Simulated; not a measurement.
Species: Lr XLV. Configuration: [Kr] 4d10 4f13 (the NIST ground configuration).

Calculated with a radial shooting solver on a logarithmic mesh with Libxc functionals: scalar-relativistic Kohn-Sham, PBE, spin-polarised, spherical densities, point nucleus; open shells are filled with parallel spins first (spin-orbit coupling, left out, can overturn this in heavy ions).

Energy parts (hartree):
total: -36460.4960
kinetic: 45921.8901
electron-nucleus: -91182.0563
Hartree: 9313.3624
exchange-correlation: -513.6922

Orbitals (lengths in bohr, moments of r in powers of bohr):
| orbital | occ. | eigenvalue (hartree) | <r^4> |
|---|---|---|---|
| 1s up | 1 | -5735.537 | 1.031e-07 |
| 1s down | 1 | -5735.537 | 1.031e-07 |
| 2s up | 1 | -1172.222 | 0.00001327 |
| 2s down | 1 | -1172.220 | 0.00001327 |
| 2p up | 3 | -938.0233 | 0.00001400 |
| 2p down | 3 | -938.0211 | 0.00001400 |
| 3s up | 1 | -350.7492 | 0.0004640 |
| 3s down | 1 | -350.6947 | 0.0004638 |
| 3p up | 3 | -287.3070 | 0.0006160 |
| 3p down | 3 | -287.2455 | 0.0006157 |
| 3d up | 5 | -242.7268 | 0.0004820 |
| 3d down | 5 | -242.6784 | 0.0004816 |
| 4s up | 1 | -136.5930 | 0.008379 |
| 4s down | 1 | -136.5106 | 0.008384 |
| 4p up | 3 | -115.5227 | 0.01212 |
| 4p down | 3 | -115.4483 | 0.01213 |
| 4d up | 5 | -98.27070 | 0.01395 |
| 4d down | 5 | -98.19719 | 0.01397 |
| 4f up | 7 | -81.64658 | 0.01199 |
| 4f down | 6 | -81.55988 | 0.01202 |

The highest occupied level is 4f down at -2219.4 eV. The density falls to 0.001 e/bohr^3 at r = 0.91 bohr. Summed over all electrons, <r^2> = 3.136 bohr^2, which gives a Langevin (diamagnetic) susceptibility term of -2.48 x 10^-6 cm^3/mol.

Timing: the run behind this took 0.19 s on one thread (processor not recorded).
